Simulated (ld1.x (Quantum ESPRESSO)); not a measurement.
# curium, RRKJ: configuration errors across variants

ld1.x (Quantum ESPRESSO) 7.5 input, shortened:

```
&input
   title='Cm', zed=96., rel=1, dft='PBE', iswitch=3,
   config='[Rn] 5f7 6d1 7s1 7p0'
 /
 &inputp
   pseudotype=2, tm=.false., rho0=0.01, lloc=1,
   nlcc=.false.
 /
4
6S  1  0   2.00   0.00  2.30  2.30  0.0
6D  3  2   1.00   0.00  3.10  3.10  0.0
5F  4  3   7.00   0.00  1.50  1.50  0.0
6P  2  1   6.00   0.00  1.90  1.90  0.0
 &test
   configts(1)='5f7 6s2 6p6 6d1 7s1 7p0'
 /
```

Occupied shells without a wave of their own: 7s. They enter only through the test configuration that unscreens the potential.

All-electron excitation energies from the reference (eV): (1) 5f7 6s2 6p6 6d1 7s2 7p0 -7.141; (2) 5f7 6s2 6p6 6d1 7s0 7p0 12.832; (3) 5f7 6s2 6p6 6d0 7s0 7p0 31.569; (4) 5f7 6s1 6p6 6d1 7s2 7p0 54.203; (5) 5f7 6s2 6p6 6d2 7s0 7p0 2.155; (6) 5f7 6s2 6p6 6d1.5 7s1.5 7p0 -5.868; (7) 5f7 6s2 6p5 6d1 7s2 7p0 23.449.

For the base: The 7s level has no wave, so the channel is fitted at the deeper level alone: the likely source of the large errors.

The file “base” misses its own reference levels by 0.3 eV. The file “wave 6s (bound): rc 2.30 bohr becomes 6s (bound): rc 1.84 bohr” misses its own reference levels by 0.3 eV. The file “wave 6s (bound): rc 2.30 bohr becomes 6s (bound): rc 2.12 bohr” misses its own reference levels by 0.4 eV. The file “wave 6s (bound): rc 2.30 bohr becomes 6s (bound): rc 2.34 bohr” misses its own reference levels by 0.3 eV. The file “wave 6s (bound): rc 2.30 bohr becomes 6s (bound): rc 2.90 bohr” misses its own reference levels by 0.3 eV. The file “wave 6s (bound): rc 2.30 bohr becomes 6s (bound): rc 3.10 bohr” misses its own reference levels by 0.7 eV. The file “wave 6s (bound): rc 2.30 bohr becomes 6s (bound): rc 3.36 bohr” misses its own reference levels by 1.0 eV.

Errors AE − PS in meV (a dash: test not solved or not reliable):

| change | (1) | (2) | (3) | (4) | (5) | (6) | (7) | bound ghosts |
| --- | --- | --- | --- | --- | --- | --- | --- | --- |
| base | +275 | -451 | -596 | +406 | -334 | +133 | +397 | none |
| wave 6s (bound): rc 2.30 bohr becomes 6s (bound): rc 1.50 bohr | +141 | -234 | -312 | +193 | -170 | +69 | +185 | none |
| wave 6s (bound): rc 2.30 bohr becomes 6s (bound): rc 1.84 bohr | +232 | -382 | -505 | +342 | -282 | +113 | +329 | none |
| wave 6s (bound): rc 2.30 bohr becomes 6s (bound): rc 2.12 bohr | +295 | -484 | -638 | +434 | -358 | +143 | +429 | none |
| wave 6s (bound): rc 2.30 bohr becomes 6s (bound): rc 2.34 bohr | +253 | -416 | -551 | +377 | -307 | +123 | +363 | none |
| wave 6s (bound): rc 2.30 bohr becomes 6s (bound): rc 2.90 bohr | -268 | +403 | +501 | -273 | +315 | -127 | -426 | none |
| wave 6s (bound): rc 2.30 bohr becomes 6s (bound): rc 3.10 bohr | -560 | +849 | +1058 | -573 | +661 | -265 | -840 | none |
| wave 6s (bound): rc 2.30 bohr becomes 6s (bound): rc 3.36 bohr | -771 | +1130 | +1361 | -643 | +909 | -362 | -1061 | none |

(1) Give the same row for: wave 6s (bound): rc 2.30 bohr becomes 6s (bound): rc 2.56 bohr.

Results:

(1) +129, -220, -298, +214, -159, +63, +173; bound ghosts: none.

Run times: 9 timed runs behind this needed 2.7 to 4.3 s of wall time each (median 2.8 s), on one thread (processor not recorded).
